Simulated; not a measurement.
Valence configurations of neutral darmstadtium (all share [Rn]). Method: scalar-relativistic Kohn-Sham, r2SCAN, spin-polarised, spherical densities, finite nucleus; open shells are filled with parallel spins first (spin-orbit coupling, left out, can overturn this in heavy ions); meta-GGA in the generalised Kohn-Sham scheme; Fermi nuclear charge, rms radius 6.05 fm (estimated from 0.836 A^(1/3) + 0.57 fm); computed with a radial shooting solver on a logarithmic mesh with Libxc functionals. Energies are relative to 5f14 6d9 7s1; eigenvalues in eV for spin up.

| valence | E (eV) | moment (Bohr magnetons) | e(5f) | e(6d) | e(7p) | e(7s) |
|---|---|---|---|---|---|---|
| 5f14 6d8.5 7s1.5 | -0.996 | 2 | -57.409 | -6.925 | - | -9.069 |
| 5f14 6d9 7s1 | 0.000 | 2 | -56.531 | -6.371 | - | -8.886 |
| 5f14 6d10 | 3.127 | 0 | -54.953 | -4.916 | - | - |
| 5f14 6d8 7s1 7p1 | 4.822 | 4 | -60.565 | -9.798 | -2.417 | -11.548 |
| 5f14 6d9 7p1 | 8.099 | 2 | -58.967 | -8.410 | -2.126 | - |
| 5f14 6d7 7s1 7p2 | 10.406 | 6 | -64.416 | -12.930 | -3.726 | -13.821 |
| 5f14 6d6 7s1 7p3 | 16.784 | 8 | -68.270 | -15.993 | -4.780 | -15.875 |
| 5f13.5 6d9 7s1 7p0.5 | 28.829 | 3 | -61.889 | -8.494 | -1.629 | -10.289 |
| 5f13 6d10 7s1 | 53.452 | 2 | -62.960 | -6.900 | - | -8.788 |
| 5f13 6d10 7p1 | 61.576 | 2 | -65.531 | -9.084 | -2.077 | - |

A standard periodic table (an extrapolation for this element) lists [Rn] 5f14 6d9 7s1 as the ground configuration; this level of theory puts 5f14 6d8.5 7s1.5 lower, by 0.996 eV. The energies are those of spherical high-spin densities, not of single terms.

Time and hardware: 10 timed runs behind this took 0.23 to 0.26 s of wall time each (median 0.24 s), on one thread (processor not recorded).
